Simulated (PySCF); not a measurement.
Structure problem from calculated spectra and properties.

Elements present: C, H and Si. Monoisotopic mass: 164.0329 u.

| Item | Value |
| --- | --- |
| Dipole | 1.31 D [PBE0/pcSseg-1] |
| NMR, other nuclei | isotropic shieldings of nuclei other than C and H, by class: 409 (1 Si), 449 (1 Si), 460 (2 Si) ppm [GIAO PBE0/pcSseg-1] |
| 1H NMR | chemical shifts (computed TMS as zero) by class: 3.87 (2 H), 3.52 (6 H), 1.26 (3 H), 0.78 (2 H), 0.31 (3 H) ppm [GIAO PBE0/pcSseg-1] |
| 13C NMR | chemical shifts (computed TMS as zero) by class: 14.5 (1 C), 5.4 (1 C), -6.2 (1 C) ppm [GIAO PBE0/pcSseg-1] |
| Rotational structure | rotational constants A, B, C: 1.383, 0.632, 0.531 GHz [GFN2-xTB] |

Gas-phase values; electronic properties from PySCF, density fitting. Levels stand in brackets. Geometry: GFN2-xTB, one conformer, isolated molecule. NMR classes are plain means over equivalent atoms (diastereotopic ones count apart unless rotation or inversion swaps them), as if these changed places fast.

Task: Which formula fits the mass and the elements?

Result: C3H16Si4 (calculated 164.0329). No other formula that holds each of these elements comes within 0.0003 u with a fitting electron parity and a possible valence count.

Task: Propose a structure and show how it fits.

Result: Numbering: `[CH3:1][CH2:2][SiH2:3][Si:4]([CH3:5])([SiH3:6])[SiH3:7]`. Its formula, C3H16Si4, gives 0 degrees of unsaturation, so no ring and no π bond. 3 carbons fall into 3 classes; from least to most shielded: methyl carbon [C1] (14.5 ppm), sp3 carbon bound to silicon [C2] (5.4 ppm), Si-methyl carbon [C5] (-6.2 ppm). Hydrogen classes from least to most shielded: 2 H on an SiH2 silicon, Si3 (3.87 ppm), 6 H on 2 SiH3 silicons, Si6/Si7 (3.52 ppm), 3 H on a methyl carbon, C1 (1.26 ppm, a mean of values up to 0.5 ppm apart in this geometry), 2 H on an sp3 carbon bound to silicon, C2 (0.78 ppm), 3 H on an Si-methyl carbon, C5 (0.31 ppm). The other shieldings belong to: 409 ppm, SiH2 silicon [Si3]; 449 ppm, four-coordinate silicon [Si4]; 460 ppm, SiH3 silicon [Si6/Si7]. The optimised geometry has point group C1 and is an asymmetric top. Structure: `CC[SiH2][Si](C)([SiH3])[SiH3]`. Computed isomers that give other values at the same levels: `C[SiH2][C@H]([SiH3])[SiH2]C[SiH3]` (13C chemical shifts (computed TMS as zero) by class: -8.5 (1 C), -12.1 (1 C), -15.9 (1 C) ppm); `CCC[SiH2][SiH]([SiH3])[SiH3]` (13C chemical shifts (computed TMS as zero) by class: 26.2 (1 C), 21.1 (1 C), 16.8 (1 C) ppm); `CC[SiH2][Si@@H]([SiH3])[SiH2]C` (1H chemical shifts (computed TMS as zero) by class: 4.18 (1 H), 4.15 (1 H), 3.98 (1 H), 3.97 (1 H), 3.54 (3 H), 3.15 (1 H), 1.23 (3 H), 0.68 (1 H), 0.67 (1 H), 0.16 (3 H) ppm). The assignments are read from this structure; whether some other isomer fits the data as well wasn't checked.

Conformer computed: `[CH3:1][CH2:2][SiH2:3][Si:4]([CH3:5])([SiH3:6])[SiH3:7]`: C1–C2–Si3–Si4 176°, C2–Si3–Si4–C5 59°.

Run times: 4 timed runs behind this (PBE0/pcSseg-1 NMR shielding; inputs of 23 atoms) took 1.7 to 1.9 min of wall time each, on one thread of Arm Neoverse N1 or Arm Neoverse V1. The hosts were shared, so the times are rough.
